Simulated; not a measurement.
Reactions of CH4AlBr, SMILES `[CH3][AlH][Br]`.

Gas-phase electronic energies from the program, PBE0-D4/def2-TZVP geometries. CCSD(T)/CBS adds triple-zeta CCSD(T) − MP2 to the extrapolated MP2 energy (def2 sets, frozen cores). This one scheme is used for every species. DFT in def2-TZVPP. B3LYP here is the variant with VWN-RPA as its local correlation; programs differ in this. Elements past krypton have def2 core potentials. For Br, Se, Sn outer-core shells are correlated without core-valence functions, which leaves a few kJ/mol of doubt a bond. Scalar relativity is left out up to krypton. Each species was taken in one conformer, which may not be the lowest.

```json
{"reaction": "`[CH3][AlH][Br]` + `CNBN` → `CN(C)BN` + `[AlH2][Br]`", "CCSD(T)/CBS(def2) (kcal/mol)": "?"}
{"reaction": "`[CH3][AlH][Br]` + `[SiH3][SnH3]` → `[CH3][AlH][SnH2][SiH3]` + HBr", "CCSD(T)/CBS(def2) (kcal/mol)": "?"}
{"reaction": "`[CH3][AlH][Br]` + `BN` → `[CH3][AlH][BH]N` + HBr", "CCSD(T)/CBS(def2) (kcal/mol)": "50.9"}
{"reaction": "`[CH3][AlH][Br]` + `O[SiH2]O` → `[CH3][AlH][O][SiH2]O` + HBr", "CCSD(T)/CBS(def2) (kcal/mol)": "2.0"}
{"reaction": "`[CH3][AlH][Br]` + `NBO` → `[CH3][AlH][O]BN` + HBr", "CCSD(T)/CBS(def2) (kcal/mol)": "7.0"}
{"reaction": "`[CH3][AlH][Br]` + `[SiH3][SeH]` → `[CH3][AlH][SiH2][SeH]` + HBr", "CCSD(T)/CBS(def2) (kcal/mol)": "39.9"}
{"reaction": "`[CH3][AlH][Br]` + `CSC(O)=S` → `COC(=S)SC` + `[AlH2][Br]`", "CCSD(T)/CBS(def2) (kcal/mol)": "22.3"}
```

Task: Fill in the missing values. (An estimate is asked.)

Result: Computed: `[CH3][AlH][Br]` + `CNBN` → `CN(C)BN` + `[AlH2][Br]`: +17.3 kcal/mol; `[CH3][AlH][Br]` + `[SiH3][SnH3]` → `[CH3][AlH][SnH2][SiH3]` + HBr: +29.2 kcal/mol.

Largest T1 diagnostic: 0.016, for `CSC(O)=S`.

Wall-clock times of runs on species here (2 to 14 atoms): PBE0-D4/def2-TZVPP single point (17 runs), 0.5 to 6 s each on 2 to 4 threads, plus one NVIDIA H100 GPU for one of the runs; PBE0-D4/def2-TZVP vibrational analysis (13 runs), 3.5 s to 4.4 min each on 2 to 4 threads. They ran on various AMD EPYC and Arm Neoverse processors (where recorded). Some hosts and some GPUs were shared, so the times are rough. The program was a development build.
